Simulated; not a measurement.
Lr LXV, configuration [Kr] 4d3 (the NIST ground configuration).

All-electron calculation, non-relativistic Kohn-Sham, PBE, spin-polarised, spherical densities, point nucleus; open shells are filled with parallel spins first (spin-orbit coupling, left out, can overturn this in heavy ions); relativity is left out, which matters for an element this heavy. Program: a radial shooting solver on a logarithmic mesh with Libxc functionals.

Energy parts (eV):
part                       energy
total                  -820048.71
kinetic                 819986.57
electron-nucleus      -1774150.18
Hartree                 144026.83
exchange-correlation     -9911.93

Orbitals (lengths in bohr, moments of r in powers of bohr; r(max) is where P^2 peaks):
orbital,occ.,eigenvalue (eV),r(max),<r^2>,<1/r>
1s up,1,-130833.6,0.009745,0.0002874,102.4
1s down,1,-130833.4,0.009745,0.0002874,102.4
2s up,1,-26341.67,0.05254,0.004365,24.44
2s down,1,-26335.33,0.05253,0.004364,24.44
2p up,3,-25700.88,0.04060,0.003195,24.48
2p down,3,-25695.96,0.04060,0.003194,24.48
3s up,1,-9518.759,0.1398,0.02499,9.906
3s down,1,-9514.976,0.1398,0.02496,9.912
3p up,3,-9213.099,0.1306,0.02260,9.869
3p down,3,-9209.586,0.1306,0.02257,9.873
3d up,5,-8654.986,0.1011,0.01683,9.801
3d down,5,-8650.211,0.1012,0.01682,9.801
4s up,1,-4709.948,0.2843,0.09121,5.093
4s down,1,-4697.257,0.2843,0.09137,5.085
4p up,3,-4567.093,0.2784,0.08845,5.047
4p down,3,-4554.129,0.2784,0.08861,5.040
4d up,3,-4314.307,0.2610,0.08074,4.956
4d down,0,-4300.783,0.2610,0.08086,4.953

The highest occupied level is 4d up at -4314.3 eV. For comparison, the ionisation energy in NIST's Atomic Spectra Database is 4448 eV (theoretical). In exact Kohn-Sham theory the highest level is minus the ionisation energy, but local and semilocal functionals leave it too shallow, through self-interaction and a potential that decays too fast; potentials with the right tail come closer. The electron density at the nucleus is 7.925e+05 e/bohr^3. The density falls to 0.001 e/bohr^3 at r = 0.75 bohr. Virial ratio -V/T = 2.00008. Summed over all electrons, <r^2> = 1.338 bohr^2, which gives a Langevin (diamagnetic) susceptibility term of -1.06 x 10^-6 cm^3/mol.

The run behind this took 0.13 s of wall time on one thread (processor not recorded).
